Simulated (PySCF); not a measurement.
**Substituent chemical shifts**

Parent skeleton `[CH:1]#[C:2][SiH:3]1[CH2:4][CH:5]1[F:6]`; one hydrogen on atom 4 is replaced by X. Hydrogens on one atom are averaged.

One conformer, rapidly exchanging positions averaged, non-relativistic Hamiltonian, no solvent. Geometry: GFN2-xTB; PBE0/pcSseg-1 with gauge-including orbitals; PySCF 2.14.

δ = σ(ref) − σ, references computed at the same level: TMS for $^{13}$C (σref 186.93), $^{29}$Si (σref 349.16), $^{1}$H (σref 31.72); CFCl3 for $^{19}$F (σref 170.95).

Known members:
```csv
X,C1,C2,Si3,C4,C5,F6,H(C1),H(Si3),H(C4)
isopropenyl,103.1,84.4,-135.3,35.9,84.8,-269.9,1.72,4.02,2.43
Cl,107.6,77.8,-135.3,37.6,78.6,-264.0,1.92,3.43,3.28
CHO,108.8,77.7,-131.3,34.8,83.1,-264.6,2.02,3.65,2.25
CN,105.6,81.3,-131.0,6.6,80.7,-259.5,1.86,4.08,1.87
OiPr,103.1,83.9,-142.3,65.1,82.4,-270.6,1.72,3.80,3.64
```

Four more derivatives gave (δ, ppm):
| compound | C1 | C2 | Si3 | C4 | C5 | F6 | H(C1) | H(Si3) | H(C4) |
| --- | --- | --- | --- | --- | --- | --- | --- | --- | --- |
| 1 | 104.6 | 82.7 | -131.0 | 33.3 | 87.1 | -247.8 | 1.79 | 3.88 | 2.30 |
| 2 | 104.9 | 81.1 | -123.5 | 70.4 | 84.1 | -250.8 | 1.76 | 3.85 | 3.74 |
| 3 | 105.6 | 83.2 | -120.6 | 44.0 | 91.4 | -269.0 | 1.91 | 3.96 | 4.39 |
| 4 | 106.3 | 78.9 | -135.4 | 26.7 | 82.4 | -269.8 | 1.85 | 3.46 | 2.28 |

Question: Their substituents are N=CH2, OCH3, SCH3, vinyl. Which is which?

Answer: 1: X = vinyl (C#C[Si@@H]1[C@@H](F)[C@@H]1C=C); 2: X = OCH3 (C#C[Si@@H]1[C@@H](F)[C@@H]1OC); 3: X = N=CH2 (C#C[Si@H]1[C@H](F)[C@@H]1N=C); 4: X = SCH3 (C#C[Si@@H]1[C@H](F)[C@@H]1SC).

Unscaled 19F shifts against computed CFCl3 carry errors that often reach 10 to 50 ppm.

Time and hardware: 9 timed runs behind this (PBE0/pcSseg-1 NMR shielding; inputs of 11 to 21 atoms) took 21 s to 1.9 min of wall time each (median 51 s), on one thread of Arm Neoverse N1 or Arm Neoverse V2. The hosts were shared with other jobs.
